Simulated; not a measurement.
Results of a calculation; reference values are marked as such.
Problem. Coulomb parameter of the 6d shell of the dubnium ion Db3+ in the model configuration [Rn] 5f14 6d1 7s1, as a second difference U = [E(n + 0.5) + E(n - 0.5) - 2 E(n)] / (0.5)^2 with all orbitals relaxed. "Bare": the charge of the atom changes with n. "Screened": the 7s shell takes up the change at fixed total charge, which measures U(6d,6d) + U(7s,7s) - 2 U(6d,7s). Code: a radial shooting solver on a logarithmic mesh with Libxc functionals. Model: Dirac Kohn-Sham, PBEsol, spin-unpolarised, spherical densities, finite nucleus; open shells are shared between the two j in proportion to 2j + 1; Fermi nuclear charge, rms radius 5.96 fm (estimated from 0.836 A^(1/3) + 0.57 fm). Estimate both.

Solution. U(bare) = 10.467 eV, U(screened by 7s) = 0.353 eV.

Cost: 5 timed runs behind this took 0.23 s of wall time each, on one thread (processor not recorded).
